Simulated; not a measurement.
# Nudged elastic band run: BClH₅NOSi

Input file:

```yaml
crystal:
  periodic: [false, false, false]
  atoms:
    - { symbol: "N", position_ang: [-1.525761, -0.504031, -0.944583] }
    - { symbol: Si, position_ang: [-0.263099, -0.589859, 0.236367] }
    - { symbol: Cl, position_ang: [1.507701, -1.665627, -0.369383] }
    - { symbol: B, position_ang: [0.536548, 1.233091, 0.701821] }
    - { symbol: O, position_ang: [1.878667, 1.398412, 0.607581] }
    - { symbol: H, position_ang: [-1.411346, 0.090998, -1.766069] }
    - { symbol: H, position_ang: [-2.04735, -1.349284, -1.181988] }
    - { symbol: H, position_ang: [-0.808768, -1.424373, 1.353641] }
    - { symbol: H, position_ang: [-0.098765, 2.191146, 1.06881] }
    - { symbol: H, position_ang: [2.315272, 0.568327, 0.296503] }
basis:
  gaussian: { orbitals: "6-31G*" }
hamiltonian:
  xc: pbe
neb:
  order_check: false
  images: 9
  f_tol: 0.05
  max_iterations: 60
  final_atoms:
    - { symbol: "N", position_ang: [-1.28367219, -0.81702964, -0.47439034] }
    - { symbol: Si, position_ang: [0.05271837, -0.80716345, 1.12268887] }
    - { symbol: Cl, position_ang: [1.66545714, -1.57429176, -0.22342796] }
    - { symbol: B, position_ang: [0.50284614, 1.18686379, 0.70903832] }
    - { symbol: O, position_ang: [1.70924103, 1.56393128, 0.19971653] }
    - { symbol: H, position_ang: [-0.79219229, -0.63943112, -1.36181066] }
    - { symbol: H, position_ang: [-2.01499353, -0.10195639, -0.35762051] }
    - { symbol: H, position_ang: [-1.74575534, -1.73133216, -0.55222298] }
    - { symbol: H, position_ang: [-0.24825108, 2.11325866, 0.95649657] }
    - { symbol: H, position_ang: [2.23770074, 0.75595079, -0.01576784] }
  initial_path:
    images:
      - { positions_ang: [[-1.525761, -0.504031, -0.944583], [-0.263099, -0.589859, 0.236367], [1.507701, -1.665627, -0.369383], [0.536548, 1.233091, 0.701821], [1.878667, 1.398412, 0.607581], [-1.411346, 0.090998, -1.766069], [-2.04735, -1.349284, -1.181988], [-0.808768, -1.424373, 1.353641], [-0.098765, 2.191146, 1.06881], [2.315272, 0.568327, 0.296503]] }
      - { positions_ang: [[-1.46942122, -0.57955393, -0.92838584], [-0.25313271, -0.62601021, 0.29835186], [1.47769434, -1.75000192, -0.24399968], [0.53924534, 1.19545813, 0.71253702], [1.75428433, 1.44770931, 0.42155806], [-1.27659459, -0.02545948, -1.7527397], [-2.04190012, -1.10547027, -1.0886237], [-0.91191962, -1.42911524, 1.1481074], [-0.02688456, 2.08383388, 1.21447505], [2.29172781, 0.73740973, 0.22141951]] }
      - { positions_ang: [[-1.41308144, -0.65507687, -0.91218868], [-0.24316642, -0.66216143, 0.36033673], [1.44768768, -1.83437685, -0.11861636], [0.54194269, 1.15782526, 0.72325304], [1.62990166, 1.49700663, 0.23553512], [-1.14184318, -0.14191696, -1.73941039], [-2.03645023, -0.86165653, -0.99525939], [-1.01507125, -1.43385748, 0.94257381], [0.04499588, 1.97652176, 1.3601401], [2.26818361, 0.90649247, 0.14633602]] }
      - { positions_ang: [[-1.35674166, -0.7305998, -0.89599151], [-0.23320012, -0.69831264, 0.42232159], [1.41768102, -1.91875177, 0.00676696], [0.54464003, 1.12019239, 0.73396906], [1.50551898, 1.54630394, 0.04951218], [-1.00709178, -0.25837443, -1.72608109], [-2.03100035, -0.6178428, -0.90189509], [-1.11822287, -1.43859972, 0.73704021], [0.11687633, 1.86920964, 1.50580515], [2.24463942, 1.0755752, 0.07125253]] }
      - { positions_ang: [[-1.30040188, -0.80612274, -0.87979435], [-0.22323383, -0.73446386, 0.48430645], [1.38767435, -2.00312669, 0.13215028], [0.54733738, 1.08255952, 0.74468509], [1.38113631, 1.59560125, -0.13651076], [-0.87234037, -0.37483191, -1.71275179], [-2.02555046, -0.37402906, -0.80853078], [-1.2213745, -1.44334196, 0.53150662], [0.18875677, 1.76189753, 1.65147021], [2.22109522, 1.24465793, -0.00383096]] }
      - { positions_ang: [[-1.2440621, -0.88164567, -0.86359719], [-0.21326754, -0.77061507, 0.54629131], [1.35766769, -2.08750162, 0.25753361], [0.55003472, 1.04492664, 0.75540111], [1.25675364, 1.64489856, -0.3225337], [-0.73758896, -0.49128939, -1.69942249], [-2.02010058, -0.13021533, -0.71516648], [-1.32452612, -1.4480842, 0.32597302], [0.26063721, 1.65458541, 1.79713526], [2.19755103, 1.41374066, -0.07891446]] }
      - { positions_ang: [[-1.25198411, -0.86872247, -0.78575582], [-0.16007036, -0.77792475, 0.66157082], [1.41922558, -1.98485965, 0.16134129], [0.54059701, 1.07331407, 0.74612855], [1.34725112, 1.62870511, -0.21808365], [-0.74850963, -0.52091773, -1.63190012], [-2.01907917, -0.12456354, -0.64365728], [-1.40877196, -1.50473379, 0.15033382], [0.15885955, 1.74632006, 1.62900752], [2.20558097, 1.28218269, -0.06628513]] }
      - { positions_ang: [[-1.25990613, -0.85579926, -0.70791445], [-0.10687318, -0.78523442, 0.77685034], [1.48078347, -1.88221767, 0.06514898], [0.53115929, 1.1017015, 0.73685599], [1.4377486, 1.61251165, -0.11363361], [-0.75943029, -0.55054608, -1.56437775], [-2.01805776, -0.11891175, -0.57214809], [-1.49301781, -1.56138339, -0.02530538], [0.05708189, 1.83805471, 1.46087978], [2.21361092, 1.15062471, -0.05365581]] }
      - { positions_ang: [[-1.26782815, -0.84287605, -0.63007308], [-0.05367599, -0.7925441, 0.89212985], [1.54234136, -1.7795757, -0.03104333], [0.52172157, 1.13008893, 0.72758344], [1.52824607, 1.59631819, -0.00918356], [-0.77035096, -0.58017443, -1.49685539], [-2.01703635, -0.11325996, -0.50063889], [-1.57726365, -1.61803298, -0.20094458], [-0.04469576, 1.92978936, 1.29275205], [2.22164086, 1.01906674, -0.04102649]] }
      - { positions_ang: [[-1.27575017, -0.82995285, -0.55223171], [-0.00047881, -0.79985377, 1.00740936], [1.60389925, -1.67693373, -0.12723565], [0.51228386, 1.15847636, 0.71831088], [1.61874355, 1.58012473, 0.09526649], [-0.78127163, -0.60980277, -1.42933302], [-2.01601494, -0.10760818, -0.4291297], [-1.6615095, -1.67468257, -0.37658378], [-0.14647342, 2.02152401, 1.12462431], [2.2296708, 0.88750876, -0.02839717]] }
      - { positions_ang: [[-1.28367219, -0.81702964, -0.47439034], [0.05271837, -0.80716345, 1.12268887], [1.66545714, -1.57429176, -0.22342796], [0.50284614, 1.18686379, 0.70903832], [1.70924103, 1.56393128, 0.19971653], [-0.79219229, -0.63943112, -1.36181066], [-2.01499353, -0.10195639, -0.35762051], [-1.74575534, -1.73133216, -0.55222298], [-0.24825108, 2.11325866, 0.95649657], [2.23770074, 0.75595079, -0.01576784]] }
```

Run as:

```bash
$ dft run input.yaml --threads 2 --pin off --max-ram 3072MiB --backend cpu --events-out ev --progress --plain --runs-dir out
```

Output, in part (warnings, iteration lines, the closing report on the highest movable image, with atoms numbered from 0):

```
NEB end point (image 0): max|allowed force component| = 1.131e-2 eV/Å (the criterion of neb.relax_end_points is 1.000e-2)
NEB end point (image 10): max|allowed force component| = 1.277e-2 eV/Å (the criterion of neb.relax_end_points is 1.000e-2)
NEB iter   1: max|band force component| = 5.564e1 eV/Å  barrier→ = 9.5655 eV  barrier← = 8.3078 eV  Δτ_max = 0.1979 Å  (341 SCF iters)
NEB iter   2: max|band force component| = 3.295e0 eV/Å  barrier→ = 4.0466 eV  barrier← = 2.7889 eV  Δτ_max = 0.1990 Å  (310 SCF iters)
NEB iter   3: max|band force component| = 1.772e0 eV/Å  barrier→ = 3.5300 eV  barrier← = 2.2723 eV  Δτ_max = 0.2000 Å  (319 SCF iters)
NEB iter   4: max|band force component| = 1.828e0 eV/Å  barrier→ = 3.5035 eV  barrier← = 2.2459 eV  Δτ_max = 0.1017 Å  (302 SCF iters)
NEB iter   5: max|band force component| = 1.687e0 eV/Å  barrier→ = 3.2717 eV  barrier← = 2.0141 eV  Δτ_max = 0.1011 Å  (261 SCF iters)
NEB iter   6: max|band force component| = 1.208e0 eV/Å  barrier→ = 2.9088 eV  barrier← = 1.6511 eV  Δτ_max = 0.1002 Å  (265 SCF iters)
NEB iter   7: max|band force component| = 9.920e-1 eV/Å  barrier→ = 2.5800 eV  barrier← = 1.3224 eV  Δτ_max = 0.1993 Å  (267 SCF iters)
NEB iter   8: max|band force component| = 1.211e0 eV/Å  barrier→ = 3.3327 eV  barrier← = 2.0750 eV  Δτ_max = 0.0998 Å  (279 SCF iters)
NEB iter   9: max|band force component| = 4.117e-1 eV/Å  barrier→ = 3.0380 eV  barrier← = 1.7803 eV  CI = image 6  Δτ_max = 0.1532 Å  (270 SCF iters)
NEB iter  10: max|band force component| = 4.848e-1 eV/Å  barrier→ = 2.9849 eV  barrier← = 1.7272 eV  CI = image 6  Δτ_max = 0.0771 Å  (266 SCF iters)
NEB iter  11: max|band force component| = 2.783e-1 eV/Å  barrier→ = 2.9640 eV  barrier← = 1.7064 eV  CI = image 6  Δτ_max = 0.0779 Å  (261 SCF iters)
NEB iter  12: max|band force component| = 2.891e-1 eV/Å  barrier→ = 2.9451 eV  barrier← = 1.6875 eV  CI = image 6  Δτ_max = 0.0386 Å  (264 SCF iters)
NEB iter  13: max|band force component| = 2.334e-1 eV/Å  barrier→ = 2.9360 eV  barrier← = 1.6784 eV  CI = image 6  Δτ_max = 0.0193 Å  (270 SCF iters)
NEB iter  14: max|band force component| = 2.234e-1 eV/Å  barrier→ = 2.9319 eV  barrier← = 1.6743 eV  CI = image 6  Δτ_max = 0.0193 Å  (268 SCF iters)
NEB iter  15: max|band force component| = 2.151e-1 eV/Å  barrier→ = 2.9279 eV  barrier← = 1.6703 eV  CI = image 6  Δτ_max = 0.0385 Å  (267 SCF iters)
NEB iter  16: max|band force component| = 1.996e-1 eV/Å  barrier→ = 2.9202 eV  barrier← = 1.6625 eV  CI = image 6  Δτ_max = 0.0773 Å  (268 SCF iters)
NEB iter  17: max|band force component| = 1.739e-1 eV/Å  barrier→ = 2.9054 eV  barrier← = 1.6477 eV  CI = image 6  Δτ_max = 0.0771 Å  (267 SCF iters)
NEB iter  18: max|band force component| = 1.498e-1 eV/Å  barrier→ = 2.8914 eV  barrier← = 1.6337 eV  CI = image 6  Δτ_max = 0.0771 Å  (263 SCF iters)
NEB iter  19: max|band force component| = 1.659e-1 eV/Å  barrier→ = 2.8783 eV  barrier← = 1.6207 eV  CI = image 6  Δτ_max = 0.0771 Å  (264 SCF iters)
NEB iter  20: max|band force component| = 2.831e-1 eV/Å  barrier→ = 2.8666 eV  barrier← = 1.6089 eV  CI = image 6  Δτ_max = 0.0385 Å  (266 SCF iters)
NEB iter  21: max|band force component| = 1.877e-1 eV/Å  barrier→ = 2.8612 eV  barrier← = 1.6035 eV  CI = image 6  Δτ_max = 0.0385 Å  (272 SCF iters)
NEB iter  22: max|band force component| = 1.918e-1 eV/Å  barrier→ = 2.8558 eV  barrier← = 1.5982 eV  CI = image 6  Δτ_max = 0.0385 Å  (271 SCF iters)
NEB iter  23: max|band force component| = 1.833e-1 eV/Å  barrier→ = 2.8513 eV  barrier← = 1.5937 eV  CI = image 6  Δτ_max = 0.0769 Å  (277 SCF iters)
NEB iter  24: max|band force component| = 2.014e-1 eV/Å  barrier→ = 2.8425 eV  barrier← = 1.5848 eV  CI = image 6  Δτ_max = 0.1529 Å  (270 SCF iters)
NEB iter  25: max|band force component| = 2.165e-1 eV/Å  barrier→ = 2.8323 eV  barrier← = 1.5747 eV  CI = image 6  Δτ_max = 0.1205 Å  (268 SCF iters)
NEB iter  26: max|band force component| = 1.936e-1 eV/Å  barrier→ = 2.8283 eV  barrier← = 1.5706 eV  CI = image 6  Δτ_max = 0.0810 Å  (267 SCF iters)
NEB iter  27: max|band force component| = 1.068e-1 eV/Å  barrier→ = 2.8261 eV  barrier← = 1.5684 eV  CI = image 6  Δτ_max = 0.0529 Å  (266 SCF iters)
NEB iter  28: max|band force component| = 1.358e-1 eV/Å  barrier→ = 2.8268 eV  barrier← = 1.5691 eV  CI = image 6  Δτ_max = 0.0227 Å  (267 SCF iters)
NEB iter  29: max|band force component| = 1.330e-1 eV/Å  barrier→ = 2.8255 eV  barrier← = 1.5679 eV  CI = image 6  Δτ_max = 0.0265 Å  (273 SCF iters)
NEB iter  30: max|band force component| = 6.849e-2 eV/Å  barrier→ = 2.8251 eV  barrier← = 1.5674 eV  CI = image 6  Δτ_max = 0.0229 Å  (274 SCF iters)
NEB iter  31: max|band force component| = 6.628e-2 eV/Å  barrier→ = 2.8250 eV  barrier← = 1.5673 eV  CI = image 6  Δτ_max = 0.0266 Å  (278 SCF iters)
NEB iter  32: max|band force component| = 6.131e-2 eV/Å  barrier→ = 2.8249 eV  barrier← = 1.5673 eV  CI = image 6  Δτ_max = 0.0265 Å  (280 SCF iters)
NEB iter  33: max|band force component| = 6.537e-2 eV/Å  barrier→ = 2.8249 eV  barrier← = 1.5672 eV  CI = image 6  Δτ_max = 0.0133 Å  (264 SCF iters)
NEB iter  34: max|band force component| = 4.534e-2 eV/Å  barrier→ = 2.8248 eV  barrier← = 1.5671 eV  CI = image 6  Δτ_max = 0.0000 Å  (541 SCF iters)
Total energy: -24679.66311691 eV, -906.9608910700 hartree
Atom 0 at    -1.440749    -0.794071    -0.805432 Å, force    -0.009720     0.004478     0.002613 eV/Å
Atom 1 at    -0.070805    -0.676236     0.559183 Å, force     0.004563    -0.004139     0.000539 eV/Å
Atom 2 at     1.599568    -1.461626    -0.557404 Å, force     0.001500     0.000210    -0.001756 eV/Å
Atom 3 at     0.602742     1.252389     0.850929 Å, force     0.006539     0.006031     0.000406 eV/Å
Atom 4 at     1.907452     1.549796     0.625185 Å, force    -0.010188    -0.001630     0.003120 eV/Å
Atom 5 at    -1.205686    -0.957468    -1.793573 Å, force     0.002323    -0.003320     0.002459 eV/Å
Atom 6 at    -2.265342    -0.194069    -0.693575 Å, force     0.000066     0.001979    -0.005206 eV/Å
Atom 7 at    -1.340601    -1.689458     0.290766 Å, force     0.002436    -0.000744     0.000021 eV/Å
Atom 8 at    -0.091033     2.150063     1.268642 Å, force    -0.000692    -0.000430    -0.000821 eV/Å
Atom 9 at     2.387553     0.769480     0.257979 Å, force     0.003174    -0.002436    -0.001375 eV/Å
Dipole moment:    -0.477505     0.118154    -0.299742 e Å
```

It converged. Neighbouring images differ by up to 1.2 eV, so the band resolves the path poorly. A vibrational analysis at the climbing image gives one clearly imaginary mode, 1398i cm⁻¹: a first-order saddle point. The orbitals stay closed-shell, which can raise the energy where a bond breaks towards radicals; this wasn't checked here.

Final band (atoms are numbered from 1 in the order of the input):

```
image  path coordinate (Å)  energy (eV)  Si2–H8 (Å)  N1–H8 (Å)
    0                 0.00         0.00        1.50       2.58
    1                 0.51         0.04        1.50       2.56
    2                 1.03         0.14        1.50       2.60
    3                 1.54         0.24        1.51       2.65
    4                 2.06         0.53        1.50       2.43
    5                 2.57         1.73        1.51       1.93
    6                 3.08         2.82        1.65       1.42
    7                 3.58         1.86        2.04       1.06
    8                 4.07         1.38        2.46       1.02
    9                 4.57         1.28        2.60       1.03
   10                 5.07         1.26        2.63       1.03
```

Run time: 9.1 min on 2 threads of Arm Neoverse V1 (shared host), peak memory 0.14 GiB.
